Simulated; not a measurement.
Values are calculated unless marked as measured or tabulated.
Correlation energies from several functionals, in hartree. Species: Rn [Rn]; C3+ [He] 2s1; As4+ [Ar] 3d10 4s1; Rn [Rn]. Code: a radial shooting solver on a logarithmic mesh with Libxc functionals. Model: non-relativistic Kohn-Sham, r2SCAN, spin-polarised, spherical densities, point nucleus; meta-GGA in the generalised Kohn-Sham scheme. Every spin shell is full or empty, so the densities are truly spherical. Functionals are evaluated on that one density, not self-consistently.

| functional | Rn | C3+ | As4+ | Rn |
|---|---|---|---|---|
| PW92 | -8.9915 | -0.20312 | -2.7573 | -8.9915 |
| VWN5 | -9.0270 | -0.20411 | -2.7706 | -9.0270 |
| Wigner | -4.6461 | -0.11258 | -1.5404 | -4.6461 |
| LYP | -4.6678 | -0.071175 | -1.4515 | -4.6678 |
| P86 | -5.9846 | -0.061642 | -1.6419 | -5.9846 |
| PW91 | -5.7083 | -0.067750 | -1.5768 | -5.7083 |
| AM05 | -8.4812 | -0.17779 | -2.5476 | -8.4812 |
| OP (B88) | -4.5785 | -0.075875 | -1.4096 | -4.5785 |
| TPSS | -5.3234 | -0.054648 | -1.4489 | -5.3234 |
| revTPSS | -5.3689 | -0.057279 | -1.4676 | -5.3689 |
| r2SCAN | -5.3618 | -0.054595 | -1.4560 | -5.3618 |
| B95 | -6.6058 | -0.073135 | -1.7598 | -6.6058 |
| Tao-Mo | -5.2061 | -0.039294 | -1.3839 | -5.2061 |

Timing: 4 timed runs behind this took 0.1 to 0.32 s of wall time each, on one thread (processor not recorded).
